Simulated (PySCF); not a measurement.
A series of related compounds: SMILES C[N]=[W]([Cl])([Cl])=[N]C, C2H6Cl2N2W; `C[N]=[W]([CH3])([CH3])=[N]C`, C4H12N2W; W(NMe)2(OH)2 (C[N]=[W]([OH])([OH])=[N]C, C2H8N2O2W).

Theory: NMR shieldings at PBE0/pcSseg-1 (def2-TZVP on W)/GIAO, PBE0-D3(BJ)/def2-SVP geometry, in PySCF 2.14.0 with density-fitted response routines (in vacuum, scalar relativity only through the core potential, one computed conformer, fast rotation and ring inversion assumed for equivalent nuclei).

Shifts are taken against calculated references (same method and geometry level): NH3 for 15N.

Problem. How does the 15N shift change along the series?

Solution. 
| compound | change | δ (ppm) | HOMO–LUMO gap (eV) |
| --- | --- | --- | --- |
| W(NMe)2Cl2 | base | 406.1 | 5.48 |
| W(NMe)2Me2 | ligand (both): Cl to Me | 378.1 | 5.52 |
| W(NMe)2(OH)2 | ligand (both): Cl to OH | 345.4 | 6.41 |

W is described by an effective core potential, so it has no shielding of its own here; spin–orbit effects on the atoms bonded to it, which can be large, are absent, and the values of these neighbours are rough.

Time and hardware: 3 timed runs behind this (PBE0/pcSseg-1 W:def2-TZVP NMR shielding; inputs of 13 to 19 atoms) took 47 to 72 s of wall time each, on one thread of Arm Neoverse N1 or Arm Neoverse V2. The hosts were shared with other jobs.
